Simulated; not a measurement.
Reactions of CH7AlN2O (`C[O][Al]([NH2])[NH2]`).

Isolated molecules relaxed with PBE0-D4/def2-TZVP; ΔE leaves out vibrations. CCSD(T)/CBS is the MP2 limit (def2-TZVPP, def2-QZVPP) plus CCSD(T) − MP2 in def2-TZVPP, frozen cores. This one scheme is used for every species. Functionals use def2-TZVPP. Triplets are unrestricted, without spin–orbit coupling. For Br, Mg outer-core shells are correlated without core-valence functions, which leaves a few kJ/mol of doubt a bond. Scalar relativity is left out up to krypton. Each species was taken in one conformer, which may not be the lowest.

| reaction | MP2/CBS(def2) (kJ/mol) | B2PLYP (kJ/mol) |
| --- | --- | --- |
| `C[O][Al]([NH2])[NH2]` + H₂ → `[NH2][AlH][NH2]` + CH₃OH | 114 | 105 |
| `C[O][Al]([NH2])[NH2]` + NH₃ → `[NH2][Al]([NH2])[NH2]` + CH₃OH | 48 | 51 |
| `C[O][Al]([NH2])[NH2]` → `C[NH][Al]([NH2])[OH]` | -20 | -14 |
| `C[O][Al]([NH2])[NH2]` + `[OH][Mg][Br]` → `C[O][Mg][Br]` + `[NH2][Al]([NH2])[OH]` | -4 | -4 |
| `C[O][Al]([NH2])[NH2]` + HCl → `C[O][Al]([NH2])[Cl]` + NH₃ | -90 | -87 |
| `C[O][Al]([NH2])[NH2]` + `CC(O)S` → `COC(C)S` + `[NH2][Al]([NH2])[OH]` | -39 | -33 |
| `C[O][Al]([NH2])[NH2]` + HCl → `[NH2][Al]([NH2])[Cl]` + CH₃OH | -44 | -40 |
| `C[O][Al]([NH2])[NH2]` → `[CH2]` (triplet) + `[NH2][Al]([NH2])[OH]` | 379 | 368 |
| `C[O][Al]([NH2])[NH2]` + CH₃OH → `C[O][Al]([NH2])[O]C` + NH₃ | -46 | -48 |
| `C[O][Al]([NH2])[NH2]` + H₂O → `[NH2][Al]([NH2])[OH]` + CH₃OH | -3 | -5 |

(1) Give the CCSD(T)/CBS values in the same order. (Best estimate.)

Largest T1 diagnostic: 0.011, for `[CH2]` (triplet).

## Answers

(1) Computed: 107, 48, -17, -5, -87, -36, -42, 372, -45, -3 kJ/mol.

Wall-clock times of runs on species here (2 to 14 atoms): PBE0-D4/def2-TZVPP single point (18 runs), 0.05 to 4.6 s each; PBE0-D4/def2-TZVP relaxation (18 runs), 0.15 to 83 s each; MP2/def2-QZVPP single point (10 runs), 9.5 to 43 s each; PBE0-D4/def2-TZVP vibrational analysis (17 runs), 0.15 s to 5.1 min each. They ran on 2 to 4 threads of various AMD EPYC, Arm Neoverse and Intel Xeon processors (where recorded). Some hosts were shared with other jobs. The program was a development build.
